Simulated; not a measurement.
The numbers below are computed, except where a source is named.
Species: the americium ion Am4+. Configuration: [Rn] 5f4.75 6f0.25 (fractional occupations, a model configuration).

Code: a radial shooting solver on a logarithmic mesh with Libxc functionals. Model: Dirac Kohn-Sham, PBE, spin-unpolarised, spherical densities, point nucleus; open shells fill j = l - 1/2 first.

Energy parts (hartree):
| part | energy |
|---|---|
| total | -30517.9451 |
| kinetic | 38178.1059 |
| electron-nucleus | -79362.3572 |
| Hartree | 11173.2260 |
| exchange-correlation | -506.9198 |

Orbitals (lengths in bohr, moments of r in powers of bohr; <r^-3> diverges for s and p1/2; r(max) is where P^2 peaks):
orbital,occ.,eigenvalue (hartree),<r^-3>,r(max)
1s1/2,2,-4607.739,-,0.007638
2s1/2,2,-872.4516,-,0.04615
2p1/2,2,-841.8530,-,0.03265
2p3/2,4,-676.5207,39730,0.04199
3s1/2,2,-223.7488,-,0.1305
3p1/2,2,-209.9048,-,0.1206
3p3/2,4,-171.4832,9994,0.1391
3d3/2,4,-149.9734,1784,0.1067
3d5/2,6,-142.3304,1347,0.1115
4s1/2,2,-59.32556,-,0.2900
4p1/2,2,-53.04131,-,0.2857
4p3/2,4,-42.86014,2685,0.3212
4d3/2,4,-32.98194,452.9,0.3084
4d5/2,6,-31.13161,332.3,0.3184
4f5/2,6,-18.13247,83.73,0.2688
4f7/2,8,-17.63689,78.02,0.2731
5s1/2,2,-14.64622,-,0.5974
5p1/2,2,-12.14931,-,0.6128
5p3/2,4,-9.63927,659.6,0.6849
5d3/2,4,-5.99629,93.87,0.7333
5d5/2,6,-5.61977,67.88,0.7563
6s1/2,2,-3.43889,-,1.251
6p1/2,2,-2.67608,-,1.352
6p3/2,4,-2.22015,116.8,1.531
5f5/2,4.75,-1.72513,9.091,0.9270
5f7/2,0,-1.67380,8.310,0.9439
6d3/2,0,-1.31198,11.49,1.912
6d5/2,0,-1.26624,8.280,1.979
7s1/2,0,-1.20451,-,2.738
6f5/2,0.25,-0.61220,0.7520,3.538
6f7/2,0,-0.60790,0.7179,3.580

The highest occupied level is 6f5/2 at -16.659 eV. The configuration is held as typed, so some empty levels lie below it. The density falls to 0.001 e/bohr^3 at r = 3.52 bohr.

Run time: the run behind this took 0.32 s on one thread of Arm Neoverse N1. The host was shared with other jobs, which can slow a run.
